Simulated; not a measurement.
Fractional charge and spin in the 6p shell of radon: the spin-up occupation runs from 2 to 3 and the spin-down occupation from 0 to 1; the fullest corner is Rn2+, [Hg] 6p(up 3, down 1). Calculated with a radial shooting solver on a logarithmic mesh with Libxc functionals: scalar-relativistic Kohn-Sham, BLYP, spin-polarised, spherical densities, point nucleus. Energy (eV) above the fullest corner. The planes named below are the two flat planes that join the four corners, with an edge along up + down = one added electron.

\begin{tabular}{lrrr}
down \ up & 2 & 2.5 & 3 \\ \hline
0 & 68.905 & 47.504 & 28.617 \\
0.5 & 48.253 & 29.485 & 13.160 \\
1 & 30.029 & 13.832 & 0.000 \\
\end{tabular}

Corners above the fullest one (they belong to Rn3+ and the next ion): (up 3, down 0) 28.617 eV, (up 2, down 1) 30.029 eV, (up 2, down 0) 68.905 eV. With half an added electron in each spin the energy lies 0.162 eV from the planes, and with half an added electron in spin up alone -1.258 eV. The planes are only a guide here: the flat-plane condition holds for ground states with one frontier orbital, while this shell is degenerate and averaged over m.

Cost: 9 timed runs behind this took 0.3 to 0.33 s of wall time each (median 0.31 s), on one thread (processor not recorded).
